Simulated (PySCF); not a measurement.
# Relaxation of singlet AtBr3

These are results of PySCF, PBE0, basis At def2-SVP with ECP60, Br def2-SVP (scalar-relativistic core potentials, no spin–orbit coupling, density fitting), not measurements. A (50,194) grid was used.

A hand-made trigonal planar start, of D3h symmetry, held to at least that symmetry:

Coordinates in bohr (charge 0 multiplicity 1):
```
At    0.0000    0.0000    0.0000
Br    4.9322    0.0000    0.0000
Br   -2.4661    4.2714    0.0000
Br   -2.4661   -4.2714    0.0000
```

Optimiser trace:
| step | E − E(last) (kJ/mol) | largest gradient (Eh/bohr) |
| --- | --- | --- |
| 0 | 10.73 | 0.01886 |
| 1 | 0.91 | 0.00506 |
| 2 | 0.02 | 0.00078 |
| 3 | 0.00 | 0.00004 |

It ends at D3h with At–Br 2.691 Å (×3); Br–At–Br 120.0° (×3). A frequency run shows a minimum. Other isomers or separated fragments may lie lower.

Final geometry:
Coordinates in bohr (charge 0 multiplicity 1):
```
At    0.0000    0.0000    0.0000
Br    5.0849    0.0000    0.0000
Br   -2.5425    4.4036    0.0000
Br   -2.5424   -4.4037    0.0000
```

No spin–orbit coupling is included, which matters more the heavier the element.

Cost: of two timed runs behind this (inputs of 4 atoms), the shorter needed 14 s of wall time and the longer 28 s, on 4 threads (processor not recorded).
